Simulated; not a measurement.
Species: Fl I. Configuration: [Rn] 5f14 6d10 7s2 6f2 (a chosen configuration; the ground configuration is not known).

Method: Dirac Kohn-Sham, PBEsol, spin-unpolarised, spherical densities, finite nucleus; open shells are shared between the two j in proportion to 2j + 1; Fermi nuclear charge, rms radius 6.1 fm (estimated from 0.836 A^(1/3) + 0.57 fm); computed with a radial shooting solver on a logarithmic mesh with Libxc functionals.

Energy parts (eV):
part                       energy
total                 -1353337.86
kinetic                1972421.29
electron-nucleus      -3784369.24
Hartree                 478144.81
exchange-correlation    -19534.71

Orbitals (lengths in bohr, moments of r in powers of bohr; r(max) is where P^2 peaks):
orbital      occ.  eigenvalue (eV)    r(max)      <r^2>
1s1/2           2        -200868.7  0.005023  0.0001323
2s1/2           2        -41182.01   0.03343   0.001870
2p1/2           2        -40234.15   0.02144   0.001188
2p3/2           4        -28227.33   0.03385   0.002335
3s1/2           2        -11087.13   0.09664    0.01243
3p1/2           2        -10600.05   0.08754    0.01078
3p3/2           4        -7688.571    0.1115    0.01675
3d3/2           4        -6902.350   0.08411    0.01223
3d5/2           6        -6416.593   0.08990    0.01373
4s1/2           2        -3201.841    0.2143    0.05588
4p1/2           2        -2958.175    0.2081    0.05392
4p3/2           4        -2123.877    0.2518    0.07784
4d3/2           4        -1740.071    0.2378    0.07361
4d5/2           6        -1608.067    0.2489    0.08033
4f5/2           6        -1104.940    0.2028    0.06833
4f7/2           8        -1065.872    0.2074    0.07125
5s1/2           2        -853.1984    0.4258     0.2147
5p1/2           2        -742.4019    0.4286     0.2214
5p3/2           4        -500.1605    0.5100     0.3157
5d3/2           4        -337.6090    0.5255     0.3532
5d5/2           6        -303.7626    0.5480     0.3858
6s1/2           2        -170.6723    0.8380     0.8746
6p1/2           2        -129.5784    0.8754     0.9876
5f5/2           6        -110.9648    0.5841     0.5153
5f7/2           8        -103.5890    0.5962     0.5402
6p3/2           4         -76.9576     1.067      1.522
6d3/2           4         -29.4828     1.256      2.468
6d5/2           6         -25.0685     1.330      2.828
7s1/2           2         -24.4840     1.871      4.903
6f5/2    0.857143          -0.6018     9.384      124.0
6f7/2     1.14286          -0.5999     9.405      124.5

The highest occupied level is 6f7/2 at -0.600 eV. Summed over all electrons, <r^2> = 310.9 bohr^2, which gives a Langevin (diamagnetic) susceptibility term of -246 x 10^-6 cm^3/mol.

The calculation behind this took 0.26 s of wall time on one thread (processor not recorded).
